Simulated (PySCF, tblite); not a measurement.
One entry of a table of gas-phase calculations, keyed by method. Lists by class give the value and the number of equivalent atoms.

```json
{
 "formula": "C7H5N2O",
 "smiles": "N#C[C@@]12CC[CH][C@]1(C#N)O2",
 "inchi": "InChI=1S/C7H5N2O/c8-4-6-2-1-3-7(6,5-9)10-6/h2H,1,3H2/t6-,7+/m1/s1",
 "charge": 0,
 "multiplicity": 2,
 "geometry_level": "GFN2-xTB",
 "atoms_angstrom": [
  ["N", 0.764, 3.236, 0.45],
  ["C", 0.491, 2.126, 0.526],
  ["C", 0.124, 0.755, 0.579],
  ["C", -1.316, 0.36, 0.288],
  ["C", -1.236, -1.103, -0.201],
  ["C", 0.176, -1.322, -0.602],
  ["C", 1.033, -0.345, 0.019],
  ["C", 2.339, -0.077, -0.498],
  ["N", 3.372, 0.129, -0.939],
  ["O", 0.822, -0.116, 1.409],
  ["H", -1.93, 0.465, 1.182],
  ["H", -1.715, 1.014, -0.489],
  ["H", -1.927, -1.3, -1.023],
  ["H", -1.511, -1.787, 0.613],
  ["H", 0.51, -2.024, -1.338]
 ],
 "electronic_structure_code": "PySCF",
 "results": {
  "GFN2-xTB geometry": {
   "rotational_constants_GHz": [1.758, 1.568, 0.966]
  },
  "GFN2-xTB harmonic vibrations, gas phase": {
   "strongest_ir_bands_cm-1_km_per_mol_modes": [
    [449.5, 24.1, 1],
    [888.3, 28.4, 1],
    [1285.1, 27.9, 1],
    [1367.8, 34.0, 1],
    [2369.0, 252.0, 1],
    [2400.6, 158.3, 1]
   ],
   "zpe_kcal_per_mol": 63.9
  },
  "UKS B3LYP, pcH-1 on C H N O, non-relativistic, mean-field spin-orbit, GIAO": {
   "g_iso": 2.00276,
   "g_tensor": [2.00225, 2.00287, 2.00315],
   "s2": 0.756,
   "a_iso_by_class_MHz": [
    ["1H", 131.9, 1],
    ["13C", 81.2, 1],
    ["1H", -62.4, 1],
    ["1H", 61.1, 1],
    ["13C", -45.8, 1]
   ],
   "spin_populations_mulliken_by_atom": [0.04, -0.02, 0.09, 0.01, -0.08, 0.94, -0.09, 0.01, -0.01, 0.08, 0.0, 0.0, 0.02, 0.05, -0.04]
  }
 }
}
```

g_iso is shifted by about +440 ppm from the free-electron value 2.002319; the principal values span 0.0009. With B = h/(8π²I), that is 505.379 GHz u Å² over I, the principal moments of inertia are 287.4, 322.3 and 523.4 u Å² (most abundant isotopes). The rotational constants make it an asymmetric top with κ = (2B − A − C)/(A − C) = 0.52, nearer the oblate limit (+1). ⟨S²⟩ is 0.006 above the pure-spin value S(S + 1) = 0.75.

 In GFN2-xTB open shells enter through the occupations alone, without spin polarisation, so single modes can be far off. Hyperfine couplings depend on the geometry, which wasn't re-optimised at a DFT level.

One conformer stands for the species.

Wall times with 15 atoms in the input: PySCF, 98 s, on one thread of Arm Neoverse V1. Time covers all that its run computed. The hosts were shared with other jobs, which can slow a run.
